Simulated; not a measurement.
Polarisability of the californium ion Cf5+, [Rn] 5f7, at imaginary frequency. Method: scalar-relativistic Kohn-Sham, PBE, spin-polarised, spherical densities, finite nucleus; open shells are filled with parallel spins first (spin-orbit coupling, left out, can overturn this in heavy ions); Fermi nuclear charge, rms radius 5.84 fm (estimated from 0.836 A^(1/3) + 0.57 fm); computed with a radial shooting solver on a logarithmic mesh with Libxc functionals. Response by self-consistent Sternheimer equations with the Hartree and adiabatic LDA kernel, the relativistic mass of each level held fixed and spin-orbit coupling left out.

| w (hartree) | alpha1(iw) (bohr^3) |
|---|---|
| 0.00266 | 4.782 |
| 0.0143 | 4.782 |
| 0.0360 | 4.779 |
| 0.0697 | 4.771 |
| 0.118 | 4.751 |
| 0.186 | 4.707 |
| 0.280 | 4.617 |
| 0.413 | 4.445 |
| 0.605 | 4.135 |
| 0.892 | 3.623 |
| 1.35 | 2.875 |
| 2.12 | 1.970 |
| 3.59 | 1.102 |
| 6.94 | 0.4516 |
| 17.5 | 0.1059 |

Static values: alpha1 = 4.782 bohr^3 (0.7086 angstrom^3; uncoupled 9.084). C6 = 30.37, triple-dipole C9 = 102.3 atomic units. One-pole (London) frequency 4 C6 / (3 alpha1^2) = 1.771 hartree, against 2.507 for minus the highest occupied eigenvalue.

Time and hardware: the run behind this took 2.3 s (wall time) on one thread (processor not recorded).
